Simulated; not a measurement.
Input (B3LYP-D3(BJ)/def2-TZVP):

Input:
```yaml
crystal:
  periodic: [false, false, false]
  atoms:
    - {symbol: B, position_ang: [-0.57810907, -0.07098643, -0.14033149]}
    - {symbol: H, position_ang: [0.14518993, -0.59754899, 0.88639383]}
    - {symbol: H, position_ang: [0.37893216, 0.68496817, -0.74681741]}
basis:
  gaussian:
    orbitals: def2-TZVP
hamiltonian:
  xc: b3lyp
  dispersion: d3bj
total_charge: -1
relax: {f_tol: 0.002, max_steps: 150}
```

End of the output:

```
these checks for a lower state are left out or cut short: starts, cluster_reference, orbital_swaps, neighbouring_geometries, increment
integrals: 0.00 GiB planned
257 factors; their error is unknown
mean field: 0.07 GiB planned
mean field evaluation 16: about -706.0149 eV, gradient 1.1e-1 eV
mean field -706.01493839 eV, -25.9455704316 hartree, gradient 1.8e-5 eV, S^2 0.000000; 0 other end points of the search recorded, 0 dependent functions left out
the calculation of the forces begins
reference -706.01512876 eV, -25.9455774277 hartree; 4, 4 occupied and 39, 39 virtual orbitals, 257 factors
relax step   2: F+E_penalty+E_count = -706.04274324 eV  Δ(F+E_penalty+E_count) = -1.234e-1 eV  max|allowed force component| = 1.015e0 eV/Å  Δτ_max = 0.0977 Å  (26 SCF iters, accepted)
these checks for a lower state are left out or cut short: starts, cluster_reference, orbital_swaps, neighbouring_geometries, increment
integrals: 0.00 GiB planned
257 factors; their error is unknown
mean field: 0.07 GiB planned
mean field -706.05506518 eV, -25.9470450640 hartree, gradient 1.6e-5 eV, S^2 0.000000; 0 other end points of the search recorded, 0 dependent functions left out
the calculation of the forces begins
reference -706.05525417 eV, -25.9470520094 hartree; 4, 4 occupied and 39, 39 virtual orbitals, 257 factors
relax step   3: F+E_penalty+E_count = -706.08242525 eV  Δ(F+E_penalty+E_count) = -3.968e-2 eV  max|allowed force component| = 1.329e-1 eV/Å  Δτ_max = 0.0441 Å  (26 SCF iters, accepted)
these checks for a lower state are left out or cut short: starts, cluster_reference, orbital_swaps, neighbouring_geometries, increment
integrals: 0.00 GiB planned
257 factors; their error is unknown
mean field: 0.07 GiB planned
mean field evaluation 32: about -706.0577 eV, gradient 1.1e-1 eV
mean field -706.05767671 eV, -25.9471410359 hartree, gradient 1.5e-5 eV, S^2 0.000000; 0 other end points of the search recorded, 0 dependent functions left out
the calculation of the forces begins
reference -706.05786581 eV, -25.9471479852 hartree; 4, 4 occupied and 39, 39 virtual orbitals, 257 factors
relax step   4: F+E_penalty+E_count = -706.08500603 eV  Δ(F+E_penalty+E_count) = -2.581e-3 eV  max|allowed force component| = 2.817e-2 eV/Å  Δτ_max = 0.0129 Å  (27 SCF iters, accepted)
these checks for a lower state are left out or cut short: starts, cluster_reference, orbital_swaps, neighbouring_geometries, increment
integrals: 0.00 GiB planned
257 factors; their error is unknown
mean field: 0.07 GiB planned
mean field -706.05778580 eV, -25.9471450451 hartree, gradient 1.3e-5 eV, S^2 0.000000; 0 other end points of the search recorded, 0 dependent functions left out
the calculation of the forces begins
reference -706.05797502 eV, -25.9471519986 hartree; 4, 4 occupied and 39, 39 virtual orbitals, 257 factors
relax step   5: F+E_penalty+E_count = -706.08512082 eV  Δ(F+E_penalty+E_count) = -1.148e-4 eV  max|allowed force component| = 1.425e-3 eV/Å  Δτ_max = 0.0036 Å  (21 SCF iters, accepted)
integrals: 0.00 GiB planned
257 factors; their error is unknown
mean field: 0.07 GiB planned
mean field -706.05778580 eV, -25.9471450451 hartree, gradient 1.9e-5 eV, S^2 0.000000; 1 other end points of the search recorded, 0 dependent functions left out
the calculation of the forces begins
reference -706.05797502 eV, -25.9471519986 hartree; 4, 4 occupied and 39, 39 virtual orbitals, 257 factors
Total energy: -706.08531003 eV, -25.9481565419 hartree
Atom 0 at    -0.525639    -0.063781    -0.127267 Å, force     0.001425     0.000193     0.000358 eV/Å
Atom 1 at     0.127796    -0.552822     0.818331 Å, force    -0.000620     0.000417    -0.000834 eV/Å
Atom 2 at     0.343856     0.633036    -0.691819 Å, force    -0.000805    -0.000610     0.000475 eV/Å
Dipole moment:     0.613824     0.083745     0.153582 e Å
```
